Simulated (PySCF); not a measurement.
Choosing a molecule for a target property.

Each SMILES stands for a single optimised conformer of the isolated species, non-relativistic unless stated; the electronic structure was computed with PySCF and density fitting.

The conformers computed, where there is a choice (atom-mapped SMILES and torsion angles):
- `[CH3:1][CH:2]([CH3:3])[CH2:4][c:5]1[n:6][cH:7][n:8][o:9]1`: C1–C2–C4–C5 174°, C2–C4–C5–N6 -63°
- `[CH2:1]=[c:2]1[s:3][c:4]([SiH3:5])[c:6]([CH:7]=[O:8])[c:9]1=[CH2:10]`: C4–C6–C7–O8 0°
- `[CH3:1][CH2:2][c:3]1[cH:4][cH:5][c:6]([C:7](=[O:8])[OH:9])[o:10]1`: C1–C2–C3–C4 0°, C5–C6–C7–O8 1°, H–O9–C7–C6 180°
- `[CH3:1][CH2:2][S:3](=[O:4])(=[O:5])[CH2:6][C:7]#[N:8]`: C1–C2–S3–O4 -65°, C2–S3–C6–C7 47°
- `[OH:1][Si@@:2]1([C:3]([F:4])([F:5])[F:6])[CH2:7][C@H:8]1[C:9]([F:10])([F:11])[F:12]`: O1–Si2–C3–F4 63°, C7–C8–C9–F10 -69°, H–O1–Si2–C3 173°
- `[CH3:1][n+:2]1[cH:3][cH:4][nH:5][c:6]1[C:7]([CH3:8])([CH3:9])[CH3:10]`: N5–C6–C7–C8 -107°
- `[CH3:1][CH2:2][CH2:3][CH2:4][n+:5]1[cH:6][cH:7][n:8]([CH3:9])[cH:10]1`: C1–C2–C3–C4 -175°, C2–C3–C4–N5 -66°, C3–C4–N5–C6 -77°
- `[CH3:1][O:2][C@H:3]([F:4])[CH:5]([F:6])[F:7]`: C1–O2–C3–F4 -70°, O2–C3–C5–F6 -107°

Problem. Wanted: HOMO energy between -8 eV and -6.5 eV (PBE0/pcSseg-1) and dipole moment above 3 D (PBE0/pcSseg-1), at GFN2-xTB geometries. Which candidate meets both?
A. `CCc1ccc(C(=O)O)o1`
B. `CC(C)Cc1ncno1`
C. `C=c1sc([SiH3])c(C=O)c1=C`
D. `CCS(=O)(=O)CC#N`
E. `O[Si@@]1(C(F)(F)F)C[C@H]1C(F)(F)F`

Solution. A. Computed values:
```
                          species  HOMO energy  dipole moment
                  CCS(=O)(=O)CC#N     -8.78 eV         2.84 D
                    CC(C)Cc1ncno1     -8.21 eV         2.23 D
O[Si@@]1(C(F)(F)F)C[C@H]1C(F)(F)F     -7.91 eV         1.73 D
                CCc1ccc(C(=O)O)o1     -6.83 eV         3.05 D
         C=c1sc([SiH3])c(C=O)c1=C     -6.26 eV         3.44 D
```

Problem. Wanted: HOMO–LUMO gap above 9 eV (PBE0/pcSseg-1) and smallest rotational constant above 1 GHz (GFN2-xTB), at GFN2-xTB geometries. Which candidate meets both?
A. `O=S(CC)(CC#N)=O`
B. `CO[C@H](F)C(F)F`
C. `C=c1sc([SiH3])c(C=O)c1=C`
D. `CCCC[n+]1ccn(C)c1`
E. `C[n+]1cc[nH]c1C(C)(C)C`

Solution. B. Computed values:
```csv
species,HOMO–LUMO gap,smallest rotational constant
C=c1sc([SiH3])c(C=O)c1=C,3.79 eV,0.567 GHz
C[n+]1cc[nH]c1C(C)(C)C,7.11 eV,0.903 GHz
CCCC[n+]1ccn(C)c1,7.21 eV,0.639 GHz
O=S(CC)(CC#N)=O,8.19 eV,1.140 GHz
CO[C@H](F)C(F)F,10.27 eV,1.574 GHz
```

Time and hardware: 8 timed runs behind this (PBE0/pcSseg-1 NMR shielding; inputs of 12 to 25 atoms) took 19 s to 2.4 min of wall time each (median 40 s), on one thread of various Arm Neoverse and Intel Xeon processors (where recorded). Some hosts were shared with other jobs.
